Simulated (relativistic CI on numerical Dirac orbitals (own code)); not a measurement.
Electric-dipole transitions in Ra LXIV

Method of calculation: Dirac-Coulomb-Breit CI, separate exchange-only KLI orbitals for each configuration, model QED, unscaled Slater integrals (own radial code, finite nucleus).

Configuration list (outside the closed core [Ne]): 3s²3p⁶3d⁷, 3s²3p⁵3d⁸, 3s²3p⁴3d⁹, 3s3p⁶3d⁸, 3p⁶3d⁹, 3s3p⁵3d⁹, 3s²3p⁶3d⁶4s, 3s²3p⁶3d⁶4p, 3s²3p⁴3d⁸4s, 3s²3p⁶3d⁶4d, 3s²3p⁴3d⁸4p, 3s²3p⁵3d⁷4s, 3s²3p⁶3d⁶4f, 3s²3p⁴3d⁸4d, 3s²3p⁵3d⁷4p, 3s3p⁵3d⁸4s, 3s3p⁵3d⁸4p, 3s²3p⁶3d⁵4s², 3s²3p⁵3d⁷4d, 3s3p⁵3d⁸4d, 3s²3p⁶3d⁵4s4p, 3s3p⁶3d⁷4s, 3s²3p⁵3d⁷4f, 3p⁶3d⁸4s, 3s²3p⁶3d⁶5s, 3s²3p⁶3d⁵4s4d, 3s3p⁶3d⁷4p, 3s²3p⁶3d⁶5p, 3s²3p⁵3d⁶4s², 3p⁶3d⁸4p, 3s²3p⁶3d⁶5d, 3s²3p⁶3d⁶5f, 3s3p⁶3d⁶4s², 3s²3p⁵3d⁷5s. Levels of other configurations are missing.

| λ vac (nm) | Lower | Upper | A (s⁻¹) | log gf | S velocity/length |
| --- | --- | --- | --- | --- | --- |
| 0.38229 | 3s²3p⁶3d⁷ ⁴F9/2 [1] | 3s²3p⁵3d⁷4s ⁴F°9/2 [326] | 2.33e+13 | -0.29 | 0.98 |
| 0.38699 | 3s²3p⁶3d⁷ ⁴F9/2 [1] | 3s²3p⁵3d⁷4s ²G°9/2 [290] | 3.50e+13 | -0.10 | 0.98 |
| 0.38756 | 3s²3p⁶3d⁷ ²D5/2 [3] | 3s²3p⁵3d⁷4s ²F°7/2 [317] | 3.94e+13 | -0.15 | 0.97 |
| 0.38769 | 3s²3p⁶3d⁷ ⁴F9/2 [1] | 3s²3p⁵3d⁷4s ⁴G°11/2 [284] | 2.10e+13 | -0.24 | 0.97 |
| 0.38816 | 3s²3p⁶3d⁷ ⁴F9/2 [1] | 3s²3p⁵3d⁷4s ⁴G°11/2 [275] | 3.57e+13 | -0.01 | 0.97 |
| 0.40953 | 3s²3p⁶3d⁷ ⁴F9/2 [1] | 3s²3p⁶3d⁶4p ⁴D°7/2 [208] | 2.19e+13 | -0.36 | 1.00 |
| 0.41011 | 3s²3p⁶3d⁷ ⁴F9/2 [1] | 3s²3p⁶3d⁶4p ⁴F°9/2 [205] | 1.92e+13 | -0.32 | 0.99 |
| 0.42568 | 3s²3p⁶3d⁷ ⁴F9/2 [1] | 3s²3p⁶3d⁶4p ²H°11/2 [166] | 2.23e+13 | -0.14 | 0.97 |
| 0.42594 | 3s²3p⁶3d⁷ ⁴F9/2 [1] | 3s²3p⁶3d⁶4p ⁴F°9/2 [165] | 1.77e+13 | -0.32 | 0.98 |
| 1.0009 | 3s²3p⁶3d⁷ ²H9/2 [15] | 3s²3p⁵3d⁸ ²F°7/2 [71] | 1.43e+13 | 0.23 | 0.97 |
| 1.0094 | 3s²3p⁶3d⁷ ²G7/2 [17] | 3s²3p⁵3d⁸ ²D°5/2 [70] | 1.27e+13 | 0.06 | 0.97 |
| 1.0102 | 3s²3p⁶3d⁷ ⁴F9/2 [5] | 3s²3p⁵3d⁸ ²G°9/2 [56] | 6.02e+12 | -0.04 | 0.98 |
| 1.0142 | 3s²3p⁶3d⁷ ⁴F7/2 [4] | 3s²3p⁵3d⁸ ⁴D°7/2 [55] | 5.70e+12 | -0.15 | 0.98 |
| 1.0184 | 3s²3p⁵3d⁸ ²H°11/2 [35] | 3s²3p⁴3d⁹ ²G9/2 [91] | 1.91e+13 | 0.47 | 0.82 |
| 1.0187 | 3s²3p⁶3d⁷ ²H11/2 [9] | 3s²3p⁵3d⁸ ²G°9/2 [56] | 1.49e+13 | 0.37 | 0.96 |
| 1.0196 | 3s²3p⁶3d⁷ ²F7/2 [10] | 3s²3p⁵3d⁸ ²F°5/2 [59] | 1.20e+13 | 0.05 | 0.97 |
| 1.0204 | 3s²3p⁶3d⁷ ⁴F9/2 [5] | 3s²3p⁵3d⁸ ⁴D°7/2 [55] | 5.93e+12 | -0.13 | 0.97 |
| 1.0277 | 3s²3p⁶3d⁷ ⁴P5/2 [7] | 3s²3p⁵3d⁸ ⁴D°7/2 [55] | 6.79e+12 | -0.07 | 1.00 |
| 1.0302 | 3s²3p⁶3d⁷ ²H9/2 [15] | 3s²3p⁵3d⁸ ²H°9/2 [69] | 8.03e+12 | 0.11 | 0.98 |
| 1.1430 | 3s²3p⁵3d⁸ ⁴G°11/2 [20] | 3s3p⁶3d⁸ ⁴F9/2 [74] | 1.27e+13 | 0.40 | 0.82 |
| 1.1475 | 3s²3p⁵3d⁸ ⁴G°9/2 [29] | 3s3p⁶3d⁸ ⁴F7/2 [81] | 1.08e+13 | 0.23 | 0.82 |
| 1.9214 | 3s²3p⁶3d⁷ ⁴F9/2 [1] | 3s²3p⁵3d⁸ ⁴D°7/2 [25] | 4.04e+12 | 0.25 | 0.95 |
| 1.9373 | 3s²3p⁶3d⁷ ⁴F7/2 [4] | 3s²3p⁵3d⁸ ⁴D°5/2 [37] | 2.10e+12 | -0.15 | 0.95 |
| 1.9441 | 3s²3p⁶3d⁷ ⁴F9/2 [5] | 3s²3p⁵3d⁸ ²G°7/2 [38] | 3.32e+12 | 0.18 | 0.94 |
| 1.9579 | 3s²3p⁶3d⁷ ²D5/2 [3] | 3s²3p⁵3d⁸ ²P°3/2 [28] | 2.94e+12 | -0.17 | 0.96 |
| 1.9648 | 3s²3p⁶3d⁷ ⁴P5/2 [7] | 3s²3p⁵3d⁸ ⁴S°3/2 [39] | 3.30e+12 | -0.12 | 0.97 |
| 1.9651 | 3s²3p⁶3d⁷ ²H11/2 [9] | 3s²3p⁵3d⁸ ²G°9/2 [40] | 3.12e+12 | 0.26 | 0.93 |
| 1.9766 | 3s²3p⁵3d⁸ ⁴D°7/2 [25] | 3s²3p⁴3d⁹ ²D5/2 [54] | 4.82e+12 | 0.23 | 0.73 |
| 1.9935 | 3s²3p⁶3d⁷ ²D5/2 [3] | 3s²3p⁵3d⁸ ²D°5/2 [27] | 2.05e+12 | -0.13 | 0.98 |
| 2.0249 | 3s²3p⁶3d⁷ ⁴F9/2 [1] | 3s²3p⁵3d⁸ ⁴F°9/2 [23] | 2.02e+12 | 0.09 | 0.96 |

Terms are leading LS components. Brackets give the number of a level in order of energy, since labels repeat. The list gives strong lines, with weight on those to low levels, among the lowest 400 of 9870 levels, so that lines to higher ones, which can be the strongest, are missing. Levels whose partners in the same complex of configurations lie outside the list can be far off, and so can their lines. Rates are taken at the computed energies, electric ones in the length gauge. A velocity-to-length ratio far from 1 marks an uncertain rate.

At this charge energies of transitions that change n are usually good to better than 1 %, and those within a shell (Δn = 0) to a few per cent.

LS names give the leading component of a level, which can be under half, so a name can repeat, a term be missing and a line seem to break the LS rules.

Time and hardware: the calculation behind this took 9.8 s on one thread (processor not recorded).
